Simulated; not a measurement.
Start from `C[SiH](N)[GaH2]` and change one atom or group to get `C[SiH](N)[SiH2]N`.

PBE0-D4/def2-TZVP geometries, multiplicity 1. Each molecule was computed in one conformer, which needn't be the lowest.

Scalar relativity is left out up to krypton.

| property | `C[SiH](N)[GaH2]` |
| --- | --- |
| HOMO energy (ωB97M-V/def2-TZVPP) / eV | -9.01 |
| HOMO–LUMO gap (ωB97M-V/def2-TZVPP) / eV | 8.84 |
| HOMO–LUMO gap (PBE/def2-TZVPP) / eV | 3.05 |
| HOMO energy (PBE0/def2-TZVPP) / eV | -6.91 |
| size of the dipole moment (PBE/def2-TZVPP) / D | 1.44 |
| HOMO–LUMO gap (PBE0/def2-TZVPP) / eV | 5.05 |

Problem. What does the change do to each property? (Best estimate.)

Solution. Computed: 
```json
{"property": "HOMO energy (ωB97M-V/def2-TZVPP) / eV", "`C[SiH](N)[SiH2]N`": "-9.25", "shift": "-0.24"}
{"property": "HOMO–LUMO gap (ωB97M-V/def2-TZVPP) / eV", "`C[SiH](N)[SiH2]N`": "10.76", "shift": "1.92"}
{"property": "HOMO–LUMO gap (PBE/def2-TZVPP) / eV", "`C[SiH](N)[SiH2]N`": "4.83", "shift": "1.78"}
{"property": "HOMO energy (PBE0/def2-TZVPP) / eV", "`C[SiH](N)[SiH2]N`": "-7.04", "shift": "-0.13"}
{"property": "size of the dipole moment (PBE/def2-TZVPP) / D", "`C[SiH](N)[SiH2]N`": "1.58", "shift": "0.14"}
{"property": "HOMO–LUMO gap (PBE0/def2-TZVPP) / eV", "`C[SiH](N)[SiH2]N`": "6.97", "shift": "1.92"}
```

With PBE0 the HOMO falls by 0.13 eV and the LUMO rises by 1.80 eV, so the gap widens by about 1.93 eV. PBE moves the HOMO by -0.02 eV and ωB97M-V by -0.24 eV. Dipoles are sizes alone; their direction can turn.

Positive LUMOs are unbound, so they and the gaps depend on the basis.

Wall times of runs on species here (12 to 15 atoms): PBE0-D4/def2-TZVPP single point (2 runs), 2.9 to 4.2 s each on 2 to 4 threads, plus one NVIDIA H100 GPU for one of the runs; PBE0-D4/def2-TZVP vibrational analysis, 2.8 min on 4 threads. They ran on AMD EPYC 7R13 or Arm Neoverse V1. The hosts and some GPUs were shared, so the times are rough. The program was a development build.
